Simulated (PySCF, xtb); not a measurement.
Series formyl-X, proton added: substituent effects on one reactive site. All species are isolated molecules in the gas phase. One relaxed conformer stands for each flexible species; it need not be the lowest. The site is fixed along the series; a substituent can offer a better one. Strings in code marks are SMILES.

Quantity: proton affinity at 298 K, in kcal/mol. Thermal and zero-point terms are GFN2-xTB rigid-rotor harmonic values (xtb).

Level 1: B3LYP/3-21G // TPSSh-D3(BJ)/def2-TZVP (PySCF)
Level 2: B3LYP/6-31G* // TPSSh-D3(BJ)/def2-TZVP (PySCF)
Level 3: HF/3-21G // TPSSh-D3(BJ)/def2-TZVP (PySCF)
Level 4: HF/STO-3G // TPSSh-D3(BJ)/def2-TZVP (PySCF)

```json
[
 {"species": "X = siloxy, proton added: `[H]/[O+]=C/O[SiH3]` (O–C–O–Si torsion 0°)", "level 1": "[?]", "level 2": "190.0", "level 3": "196.4", "level 4": "255.9"},
 {"species": "X = amino, proton added: `[H]/[O+]=C/N`", "level 1": "205.2", "level 2": "202.2", "level 3": "208.5", "level 4": "[?]"},
 {"species": "X = isopropyl, proton added: `[H]/[O+]=C\\C(C)C` (C–C–C–O torsion 119°)", "level 1": "[?]", "level 2": "193.3", "level 3": "[?]", "level 4": "235.3"},
 {"species": "X = selanyl, proton added: `[H]/[O+]=C\\[SeH]` (O–C–Se–H torsion 0°)", "level 1": "185.2", "level 2": "183.2", "level 3": "184.1", "level 4": "230.1"},
 {"species": "X = germyl, proton added: `[H]/[O+]=[CH]\\[GeH3]`", "level 1": "187.1", "level 2": "185.4", "level 3": "192.1", "level 4": "[?]"}
]
```

Task: Fill in the missing entries.

Result: 
- X = siloxy, proton added: `[H]/[O+]=C/O[SiH3]` (O–C–O–Si torsion 0°), level 1: 192.7
- X = amino, proton added: `[H]/[O+]=C/N`, level 4: 256.4
- X = isopropyl, proton added: `[H]/[O+]=C\C(C)C` (C–C–C–O torsion 119°), level 1: 193.7
- X = isopropyl, proton added: `[H]/[O+]=C\C(C)C` (C–C–C–O torsion 119°), level 3: 196.0
- X = germyl, proton added: `[H]/[O+]=[CH]\[GeH3]`, level 4: 242.4
